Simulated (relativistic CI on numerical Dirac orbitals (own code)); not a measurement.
Calculated levels, Bk LXI

Method of calculation: Dirac-Coulomb-Breit CI, KLI orbitals optimised for each configuration, a model potential for QED, unscaled Slater integrals (own radial code, finite nucleus).

Configurations in the expansion (outside the closed core [Ar] 3d10): 4s²4p⁶4d, 4s²4p⁶4f, 4s²4p⁵4d², 4s²4p⁵4d4f, 4s4p⁶4d², 4s4p⁶4d4f, 4s²4p⁶5s, 4s²4p⁶5p, 4p⁶4d³, 4p⁵4d⁴, 4p⁵4d³4f, 4s4p⁶4f², 4s4p⁵4f³, 4p⁶4f³. Double excitations out of closed p, d and f shells are left out; levels of such configurations are missing from the list, as are those of other unlisted configurations, and high levels can miss mixing partners.

The lowest level is 4s²4p⁶4d ²D3/2, with 100 % of that term; Hund's rules for 4s²4p⁶4d give ²D with J = 3/2, in agreement.

| No. | Configuration | Term | J | E (10³ cm⁻¹) | % | Landé g |
| --- | --- | --- | --- | --- | --- | --- |
| 1 | 4s²4p⁶4d | ²D | 3/2 | 0.0 | 100 | 0.790 |
| 2 | 4s²4p⁶4d | ²D | 5/2 | 642.2 | 100 | 1.191 |
| 3 | 4p⁵4d²(3F) | ⁴D° | 3/2 | 1931.2 | 36 | 0.950 |
| 4 | 4p⁵4d²(3F) | ⁴D° | 1/2 | 1953.8 | 79 | 0.165 |
| 5 | 4p⁵4d²(3F) | ⁴F° | 5/2 | 1976.5 | 33 | 1.003 |
| 6 | 4p⁵4d²(3F) | ²G° | 7/2 | 1989.0 | 35 | 1.017 |
| 7 | 4p⁵4d²(1S) | ²P° | 3/2 | 2095.2 | 34 | 1.317 |
| 8 | 4p⁵4d²(3F) | ⁴D° | 5/2 | 2536.4 | 47 | 1.274 |
| 9 | 4p⁵4d²(3F) | ⁴G° | 9/2 | 2571.6 | 69 | 1.167 |
| 10 | 4p⁵4d²(3F) | ⁴F° | 7/2 | 2583.7 | 42 | 1.245 |
| 11 | 4p⁵4d²(3F) | ⁴D° | 3/2 | 2609.8 | 47 | 1.095 |
| 12 | 4p⁵4d²(3P) | ⁴P° | 5/2 | 2614.3 | 37 | 1.201 |
| 13 | 4p⁵4d²(1G) | ²H° | 11/2 | 2626.4 | 73 | 1.130 |
| 14 | 4p⁵4d²(3F) | ²G° | 7/2 | 2634.1 | 45 | 1.067 |
| 15 | 4p⁵4d²(3P) | ²S° | 1/2 | 2661.6 | 35 | 1.627 |
| 16 | 4p⁵4d²(1G) | ²F° | 7/2 | 2692.5 | 33 | 1.129 |
| 17 | 4p⁵4d²(3P) | ⁴D° | 5/2 | 2696.7 | 46 | 1.233 |
| 18 | 4p⁵4d²(3P) | ⁴S° | 3/2 | 2714.4 | 37 | 1.456 |
| 19 | 4p⁵4d²(1G) | ²G° | 9/2 | 2723.2 | 64 | 1.093 |
| 20 | 4p⁵4d²(1G) | ²F° | 5/2 | 2770.0 | 51 | 0.877 |
| 21 | 4p⁵4d²(3F) | ²D° | 3/2 | 2873.8 | 45 | 0.864 |
| 22 | 4p⁵4d²(3P) | ²P° | 1/2 | 2943.6 | 74 | 0.635 |
| 23 | 4s²4p⁶4f | ²F° | 7/2 | 3133.5 | 69 | 1.167 |
| 24 | 4s²4p⁶4f | ²F° | 5/2 | 3160.1 | 62 | 0.867 |
| 25 | 4p⁵4d²(3F) | ⁴G° | 11/2 | 3210.0 | 73 | 1.216 |
| 26 | 4p⁵4d²(1D) | ²D° | 5/2 | 3246.7 | 52 | 1.206 |
| 27 | 4p⁵4d²(3F) | ⁴F° | 9/2 | 3269.1 | 50 | 1.200 |
| 28 | 4p⁵4d²(1D) | ²F° | 7/2 | 3318.3 | 44 | 1.226 |
| 29 | 4p⁵4d²(1D) | ²P° | 1/2 | 3318.8 | 59 | 1.108 |
| 30 | 4p⁵4d²(1S) | ²P° | 3/2 | 3437.0 | 56 | 1.280 |
| 31 | 4p⁵4d²(3F) | ²F° | 7/2 | 3480.6 | 37 | 1.143 |
| 32 | 4p⁵4d²(3P) | ²P° | 3/2 | 3556.1 | 55 | 1.283 |
| 33 | 4p⁵4d²(3F) | ²D° | 5/2 | 3579.8 | 55 | 1.161 |
| 34 | 4s²4p⁵4d4f | ⁴G | 5/2 | 4800.3 | 84 | 0.619 |
| 35 | 4s²4p⁵4d4f | ²I | 11/2 | 4888.6 | 46 | 0.966 |
| 36 | 4s²4p⁵4d4f | ⁴G | 7/2 | 4891.4 | 40 | 0.888 |
| 37 | 4s²4p⁵4d4f | ⁴F | 3/2 | 4912.5 | 37 | 0.830 |
| 38 | 4s²4p⁵4d4f | ⁴D | 1/2 | 4921.7 | 65 | 0.292 |
| 39 | 4s²4p⁵4d4f | ²D | 5/2 | 4932.3 | 29 | 1.023 |
| 40 | 4s²4p⁵4d4f | ⁴H | 9/2 | 4933.8 | 32 | 0.918 |
| 41 | 4s²4p⁵4d4f | ²F | 7/2 | 4960.8 | 31 | 1.021 |
| 42 | 4s²4p⁵4d4f | ⁴F | 3/2 | 4982.2 | 66 | 0.614 |
| 43 | 4s²4p⁵4d4f | ⁴F | 5/2 | 4996.2 | 36 | 0.925 |
| 44 | 4s²4p⁵4d4f | ²H | 9/2 | 5040.9 | 38 | 0.994 |
| 45 | 4s²4p⁵4d4f | ⁴G | 7/2 | 5053.5 | 33 | 0.971 |
| 46 | 4s²4p⁵4d4f | ⁴P | 1/2 | 5054.0 | 49 | 1.900 |
| 47 | 4s²4p⁵4d4f | ²G | 7/2 | 5097.7 | 26 | 1.133 |
| 48 | 4s²4p⁵4d4f | ²D | 5/2 | 5112.7 | 32 | 1.122 |
| 49 | 4s²4p⁵4d4f | ²P | 3/2 | 5118.6 | 27 | 1.243 |
| 50 | 4s²4p⁵4d4f | ²H | 11/2 | 5124.5 | 38 | 1.138 |
| 51 | 4s²4p⁵4d4f | ⁴F | 9/2 | 5136.9 | 39 | 1.189 |
| 52 | 4s²4p⁵4d4f | ⁴I | 13/2 | 5154.3 | 53 | 1.102 |
| 53 | 4s²4p⁵4d4f | ⁴D | 7/2 | 5166.2 | 32 | 1.182 |
| 54 | 4s²4p⁵4d4f | ²F | 5/2 | 5167.7 | 42 | 1.057 |
| 55 | 4s²4p⁵4d4f | ²G | 9/2 | 5183.3 | 33 | 1.052 |
| 56 | 4s²4p⁵4d4f | ⁴G | 9/2 | 5214.9 | 34 | 1.107 |
| 57 | 4p⁵4d²(3F) | ⁴G° | 5/2 | 5217.6 | 48 | 0.753 |
| 58 | 4s²4p⁵4d4f | ²F | 5/2 | 5222.7 | 55 | 0.940 |
| 59 | 4s²4p⁵4d4f | ²P | 3/2 | 5231.9 | 26 | 1.280 |
| 60 | 4s²4p⁵4d4f | ²G | 7/2 | 5232.6 | 40 | 1.033 |
| 61 | 4s²4p⁵4d4f | ⁴H | 11/2 | 5242.9 | 40 | 1.069 |
| 62 | 4s²4p⁵4d4f | ²G | 7/2 | 5255.1 | 29 | 1.094 |
| 63 | 4s²4p⁵4d4f | ²D | 3/2 | 5271.5 | 50 | 0.961 |
| 64 | 4s²4p⁵4d4f | ⁴P | 5/2 | 5276.1 | 34 | 1.304 |
| 65 | 4s²4p⁵4d4f | ²P | 1/2 | 5294.1 | 52 | 1.023 |
| 66 | 4p⁵4d²(1S) | ²P° | 1/2 | 5440.3 | 54 | 0.648 |
| 67 | 4p⁵4d²(3F) | ²D° | 3/2 | 5499.9 | 54 | 0.796 |
| 68 | 4s²4p⁵4d4f | ⁴F | 5/2 | 5546.8 | 31 | 1.166 |
| 69 | 4s²4p⁵4d4f | ⁴P | 3/2 | 5558.4 | 41 | 1.473 |
| 70 | 4s²4p⁵4d4f | ⁴F | 7/2 | 5559.2 | 40 | 1.136 |

Energies count from the lowest computed level; ° marks odd parity. Percentages are summed over parent terms; the parents shown are those of the largest component, closed shells are left out there.

The mean weight of the leading LS term, summed over parents, in these 70 levels is 47 %, and that of the leading jj configuration (from the same eigenvectors) 95 %, so jj coupling describes them better and the LS labels are nominal.

At this charge energies of transitions that change n are usually good to better than 1 %, and those within a shell (Δn = 0) to a few per cent.

LS names give the leading component of a level, which can be under half, so a name can repeat, a term be missing and a line seem to break the LS rules.

Cost: the calculation behind this took 1.7 s (wall time) on one thread of Arm Neoverse V1. The host was shared with other jobs.
